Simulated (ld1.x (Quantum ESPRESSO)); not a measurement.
**bromine: TM pseudisation with PBE, scalar-relativistic reference atom.**

- Element: bromine (Br)
- Generator: ld1.x (Quantum ESPRESSO) 7.5
- Type: norm-conserving Troullier–Martins (Kleinman–Bylander form)
- Functional: PBE
- Relativity: scalar-relativistic
- Frozen core: [Ne]
- Valence charge: 25
- Reference configuration: 3s2 3p6 3d10 4s2 4p4 (charge +1)
- Partial waves: 3s (bound): rc 0.80 bohr; 3p (bound): rc 0.60 bohr; 3d (bound): rc 0.55 bohr; 4f channel at -0.05 Ry: rc 0.70 bohr
- Local potential: all-electron potential smoothed inside 0.75 bohr (lloc = -2)
- Core correction: none

Occupied shells without a wave of their own: 4p, 4s. They enter only through the test configuration that unscreens the potential.

All-electron outer shells of the reference configuration (PBE, scalar-relativistic, ld1.x):

```json
{"shell": "2p", "level (eV)": "-1539.85", "outermost node (bohr)": "–", "outermost maximum (bohr)": "0.13"}
{"shell": "3s", "level (eV)": "-249.29", "outermost node (bohr)": "0.23", "outermost maximum (bohr)": "0.48"}
{"shell": "3p", "level (eV)": "-184.71", "outermost node (bohr)": "0.21", "outermost maximum (bohr)": "0.48"}
{"shell": "3d", "level (eV)": "-77.92", "outermost node (bohr)": "–", "outermost maximum (bohr)": "0.43"}
{"shell": "4s", "level (eV)": "-30.40", "outermost node (bohr)": "0.67", "outermost maximum (bohr)": "1.41"}
{"shell": "4p", "level (eV)": "-17.47", "outermost node (bohr)": "0.70", "outermost maximum (bohr)": "1.62"}
```

(1) Is a potential produced?

Answers

(1) No. ld1.x (Quantum ESPRESSO) 7.5 stopped with "run_pseudo: Errors in PS-KS equation": the pseudo-atom solver did not find the valence states with the expected number of nodes, which is the usual sign of a ghost state.

The calculation behind this lasted 0.4 s of wall time on one thread (processor not recorded).
